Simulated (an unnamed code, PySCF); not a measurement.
AgCl, charge +1, doublet, geometry from GFN2-xTB (such geometries of metal compounds can be far from the true shape) (the multiplicity is a formal guess) (core potentials on Ag), with bond 1-2 at 1.8 times its length. Base run: CASSCF(5,7)/def2-SVP (PySCF).

Input for PySCF:
```python
from pyscf import gto, scf, mcscf
import numpy

mol = gto.M(
    atom='''
Ag    0.00000000    0.00000000   -2.43801022
Cl    0.00000000    0.00000000    1.68015367
''',
    basis='def2-svp',
    ecp={'Ag': 'def2-svp'},
    charge=1,
    spin=1,
    verbose=3,
)

mf = scf.ROHF(mol)
mf.kernel()
mc = mcscf.CASSCF(mf, 7, 5)
mc.fix_spin_(ss=0.75)
mc.kernel()
occ = numpy.linalg.eigvalsh(mc.fcisolver.make_rdm1(mc.ci, mc.ncas, mc.nelecas))[::-1]
ss = mc.fcisolver.spin_square(mc.ci, mc.ncas, mc.nelecas)[0]
print('natural occupations', occ.round(4), ' <S^2>', round(ss, 4))
```

Programs used: unnamed code, PySCF; a row that names a program was run with it.

Each row names what was changed in the base input (with any setting that the change needs).

| change | ΔE vs base (kcal/mol) | natural occupations | <S^2> of the state |
|---|---|---|---|
| base | 0.000 | 1.99 1.98 1.00 0.01 0.01 0.01 0.01 | 0.75 |
| code = unnamed; correction = SC-NEVPT2, all electrons | -229.0 | - | - |
| correction = SC-NEVPT2 | -228.7 | 1.99 1.98 1.00 0.01 0.01 0.01 0.01 | 0.75 |
| active space = 7 electrons, 5 orbitals | ? | ? | 0.75 |
| active space = 7 electrons, 7 orbitals | ? | ? | 0.75 |
| code = unnamed | -0.80 | - | - |
| orbitals = fixed (CASCI) | ? | 2.00 2.00 1.00 0.00 0.00 0.00 0.00 | 0.75 |
| state_average = 2 states | 0.338 | - | - |
| orbitals = fixed (CASCI); correction = SC-NEVPT2 | -223.1 | 2.00 2.00 1.00 0.00 0.00 0.00 0.00 | 0.75 |
| conv_tol = 1e-5 | 0.001 | 1.99 1.98 1.00 0.01 0.01 0.01 0.01 | 0.75 |
| solver = newton | 0.000 | 1.99 1.98 1.00 0.01 0.01 0.01 0.01 | 0.75 |

Task: Complete the blanks.

Result: 
- active space = 7 electrons, 5 orbitals, ΔE vs base (kcal/mol): 22.63
- active space = 7 electrons, 5 orbitals, natural occupations: 2.00 2.00 1.99 1.00 0.01
- active space = 7 electrons, 7 orbitals, ΔE vs base (kcal/mol): 1.33
- active space = 7 electrons, 7 orbitals, natural occupations: 1.99 1.99 1.98 1.00 0.01 0.01 0.01
- orbitals = fixed (CASCI), ΔE vs base (kcal/mol): 30.46

Active orbitals are taken around the Fermi level unless the row says otherwise; CASSCF can end in different local minima, and two programs can end on different orbitals. State-averaged rows give the lowest state.

Open shells are given as the SCF converged; they aren't shown to be the lowest states, and a large step between rows can be another state.
